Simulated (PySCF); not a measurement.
Compound: C₄H₂AlF.
Atom-mapped SMILES: `[CH:1]#[C:2][Al:3]([F:4])[C:5]#[CH:6]` (hydrogens: H7 on C1; H8 on C6)

Method: PBE0-D3(BJ)/def2-SVP geometry optimisation, gas phase in PySCF; density fitting, grid level 1; the optimiser is geomeTRIC in internal coordinates, started from a GFN2-xTB structure with every atom displaced at random (about 0.01 Å).

Step 0: E = -13474.8349 eV
```
atom  x, y, z in Å  |  force x, y, z in eV/Å
C1      2.3716    1.5376    0.8982   -0.491  -0.215  -0.214
C2      1.5110    0.8114    0.4320   -0.767  -0.694  -0.354
Al3     0.1915   -0.3919   -0.3427    0.262   0.474   0.628
F4      0.6639   -1.1491   -1.7350   -0.027  -0.093  -0.149
C5     -1.5420   -0.7829    0.3833    1.229   0.339  -0.494
C6     -2.6425   -1.0220    0.8312    0.900   0.182  -0.348
H7      3.0830    2.2135    1.2989    0.522   0.365   0.269
H8     -3.5802   -1.2367    1.2167   -1.628  -0.359   0.662
```

Step 1: E = -13474.9164 eV
```
atom  x, y, z in Å  |  force x, y, z in eV/Å
C1      2.2558    1.5221    0.9244    0.189   0.192   0.135
C2      1.4304    0.7639    0.4469    0.014  -0.134  -0.215
Al3     0.2379   -0.4288   -0.4054   -0.041  -0.041  -0.005
F4      0.6801   -1.1866   -1.8164    0.027   0.071   0.082
C5     -1.4647   -0.7822    0.3287   -0.022  -0.006  -0.008
C6     -2.5514   -0.9646    0.8515   -0.342  -0.090   0.129
H7      2.9880    2.1922    1.3462   -0.073  -0.042  -0.007
H8     -3.5197   -1.1361    1.3068    0.249   0.051  -0.111
```

**Question.** Estimate the geometry and energy of step 2. (The exact step hangs on the optimiser's Hessian estimate; all steps are aligned on step 1, rigid shifts and turns removed.)

**Answer.** E = -13474.9225 eV, largest force 0.097 eV/Å
```
atom  x, y, z in Å  |  force x, y, z in eV/Å
C1      2.2783    1.5245    0.9106   -0.052  -0.017   0.017
C2      1.4466    0.7656    0.4391    0.080   0.006  -0.055
Al3     0.2277   -0.4251   -0.3847   -0.029   0.034   0.051
F4      0.6992   -1.1590   -1.7962   -0.030  -0.020   0.011
C5     -1.4851   -0.7873    0.3384    0.016   0.006  -0.002
C6     -2.5768   -0.9784    0.8499    0.008  -0.023  -0.029
H7      3.0085    2.1939    1.3316   -0.002   0.007   0.009
H8     -3.5420   -1.1543    1.2939    0.010   0.006  -0.002
```

The energy changes by -0.0060 eV. The first-order estimate −F·Δx gives -0.0125 eV and the mean of the old and new forces, exact on a quadratic surface, -0.0063 eV. The step makes an angle of 75° with the force vector and moves no atom by more than 0.039 Å.

What follows is the cost of the whole optimisation. Time: 21 s wall; peak memory 0.40 GiB. Hardware: one thread, Arm Neoverse V2 (aarch64), no GPU (shared host).
